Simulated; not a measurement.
Species: the holmium ion Ho14+. Configuration: [Kr] 4d10 4f6 5s1. Method: Dirac Kohn-Sham, BLYP, spin-unpolarised, spherical densities, finite nucleus; open shells are shared between the two j in proportion to 2j + 1; Fermi nuclear charge, rms radius 5.2022 fm; computed with a radial shooting solver on a logarithmic mesh with Libxc functionals.

Radial electron density D(r) = 4 pi r^2 rho(r):

r (bohr)  D(r) (e/bohr)
0.002183          16.91
0.002865          24.80
0.003761          35.35
0.004897          48.13
0.006428          63.08
0.008437          77.73
0.01099           88.48
0.01442           92.56
0.01878           89.03
0.02465           82.65
0.03235           83.70
0.04212           97.81
0.05529           116.1
0.07258           116.9
0.0945            99.31
0.124             91.97
0.1615            104.7
0.212             97.25
0.2783            60.27
0.3624            46.88
0.4756            55.01
0.6193            42.71
0.8129            18.73
1.067             5.508
1.389             1.223
1.824            0.1322
2.394          0.004341

D(r) has 4 maxima, at r = 0.0144, 0.0639, 0.178, 0.479 bohr, and minima at 0.0278, 0.116, 0.348 bohr, inside which lie 2.02, 11.17, 29.55 electrons.

The run behind this took 0.14 s (wall time) on one thread (processor not recorded).
